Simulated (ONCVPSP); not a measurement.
# Pseudopotential generation for promethium (Pm): ONCV, PBEsol, scalar-relativistic.

```
Element                 : Pm (Z = 61)
Generator               : ONCVPSP 4.0.1
Type                    : optimised norm-conserving Vanderbilt (ONCV)
Functional              : PBEsol
Relativity              : scalar-relativistic
Frozen core             : [Kr]
Valence charge          : 25
Reference configuration : 4d10 4f5 5s2 5p6 (charge +2)
Partial waves           : 5s: rc 2.45 bohr, ncon 4, nbas 8, qcut 4.9 1/bohr, 3 projectors, debl 2.5 Ha; 5p: rc 2.05 bohr, ncon 4, nbas 7, qcut 6.1 1/bohr, 2 projectors, debl 1 Ha; 4d: rc 0.95 bohr, ncon 5, nbas 9, qcut 13.2 1/bohr, 1 projector; 4f: rc 1.35 bohr, ncon 4, nbas 9, qcut 13.2 1/bohr, 1 projector
Local potential         : polynomial inside 0.75 bohr (lpopt 4, dvloc0 2 Ha)
Core correction         : Teter function, fcfact 1.5, rcfact 1.15
```

In the s channel the program set the typed energies aside and used -2.024, 0.050, 2.550 Ha. In the p channel the program set the typed energies aside and used -1.315, 0.250 Ha.

All-electron outer shells of the reference configuration (PBEsol, scalar-relativistic, ld1.x):

| shell | level (eV) | outermost node (bohr) | outermost maximum (bohr) |
| --- | --- | --- | --- |
| 5s | -55.08 | 0.70 | 1.29 |
| 5p | -35.79 | 0.75 | 1.46 |
| 4f | -15.22 | – | 0.64 |

(1) Estimate the cutoffs (Ha) at which the residual kinetic energy of the hardest occupied pseudo-wave falls to 1 and 0.1 mHa per electron.

(2) What does a ghost test show?

(3) Which valence shell sets the plane-wave cutoff?

Results:

(1) 83 Ha and 176 Ha.

(2) Ghosts flagged at negative energy: s at -134.1 eV; no localised positive-energy state flagged. A true bound ghost makes a file unfit for plane-wave use.

(3) 4d: 83 Ha for 1 mHa per electron, against 71 Ha for 4f.

4 of 4 tests not solved or not reliable.

Cost: the ONCVPSP run behind this needed 3.6 s (wall time) on one thread (processor not recorded).
